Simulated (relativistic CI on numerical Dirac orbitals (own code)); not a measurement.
Radial Dirac CI calculation of Al³⁺.

Command:

```sh
python run_levels.py task.json out
```

Input:

```
atom Al  Z=13  charge=3  electrons=10
nucleus A=27  rms_radius_fm=3.0610
hamiltonian dirac-coulomb  breit=on  qed=on  c_scale=1
orbitals kli  potential=per-configuration
slater_scale 1
correlation none
mixing on
grid step=0.0125 r_max=19.8
scf mixing=0.4 start=green max_iterations=150 tolerance=1e-05 node_fill=0.05
configurations
  [He] 2s2 2p6
end
```

Output:

```
SCF 1: [He] 2s2 2p6
 iter      energy (Ha)   residual   last orbital (Ha)
    1      -236.092390   1.45e+00     -8.13332
    2      -239.485314   6.72e-01     -6.02700
    3      -240.432056   6.00e-02     -4.39652
    4      -240.446491   4.38e-02     -4.55647
    5      -240.449198   4.97e-04     -4.45332
    6      -240.449206   3.18e-04     -4.45505
    7      -240.449206   1.88e-05     -4.45433
    8      -240.449207   6.23e-06     -4.45436
orbital energies (Ha): 1s -57.3521  2s -5.8915  2p1/2 -4.4707  2p3/2 -4.4544
configuration averages (Ha): Dirac-Coulomb, Breit, QED
  2p6                           -240.449207    0.042010    0.027371
levels: no., configuration, term, J, E (cm-1), weight
   1 2p6                    1S   0                0.0  1.00
lowest total energy -240.379826 Ha
end: converged
```

Against the reference input this run has: SCF tolerance 1e-05. The reference run ends at -240.379826 Ha with Breit and QED terms. The change (SCF tolerance 1e-05) leaves the energy and the levels as they were.
